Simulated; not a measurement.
## Which is lower?

Two relaxed structures of C2H6BN, closed shell (PBE0-D4/def2-TZVP; forces vanish, vibrations not checked).

A:

C1  (-0.849, 0.613, 1.751)
N2  (-0.447, 0.559, 0.577)
B3  (0.776, -0.879, -1.108)
C4  (-0.002, 0.394, -0.582)
H5  (-1.840, 0.242, 2.008)
H6  (-0.215, 1.035, 2.528)
H7  (-0.197, 1.234, -1.255)
H8  (0.914, -1.711, -0.242)
H9  (1.814, -0.412, -1.551)
H10  (0.103, -1.234, -2.064)
(Å)

B:

C1  (-0.967, 0.767, 1.801)
N2  (-0.337, 0.058, 0.935)
B3  (-0.242, 0.215, -0.546)
C4  (0.564, -0.780, -1.206)
H5  (-1.533, 1.623, 1.456)
H6  (-0.936, 0.517, 2.855)
H7  (-0.849, 1.149, -0.990)
H8  (1.068, -1.586, -0.673)
H9  (0.181, -0.735, 1.302)
H10  (0.734, -0.806, -2.278)
(Å)

Computed with an electronic-structure code (basis: def2-TZVPP); correlated methods freeze the cores. B3LYP uses VWN-RPA correlation.

Q: Which structure is lower at CCSD(T), and by how much? (Judge from chemistry; the value comes from the calculation.)

A: Computed: B, by 31.09 kcal/mol (electronic energy, against the other). By their contacts, A is C₂H₆BN ([BH3][CH][N][CH2]) and B is C₂H₆BN ([CH2][BH][NH][CH2]).

All methods give the same order:

```
   method  E(B) − E(A) (kcal/mol)
   PBE-D4                  -25.89
r2SCAN-D4                  -27.27
  PBE0-D4                  -26.86
 B3LYP-D4                  -27.44
  wB97M-V                  -26.37
       HF                  -26.12
      MP2                  -32.42
     CCSD                  -29.88
  CCSD(T)                  -31.09
```

The T1 diagnostic stays at or below 0.023. The restricted Hartree–Fock reference is unstable towards an unrestricted one at one or more of these structures.

Labels in which every atom is bracketed show which atoms are joined, not bond orders.

For scale, one of the runs: CCSD(T)/def2-TZVPP, 208 basis functions, launched by `dft run in.yaml --threads 2 --pin off --events-out ev --progress --plain --max-ram 4352MiB`. Hardware: 2 CPU threads of an Arm Neoverse V2, shared host. Wall time 82 s; peak host memory 2.9 GiB.
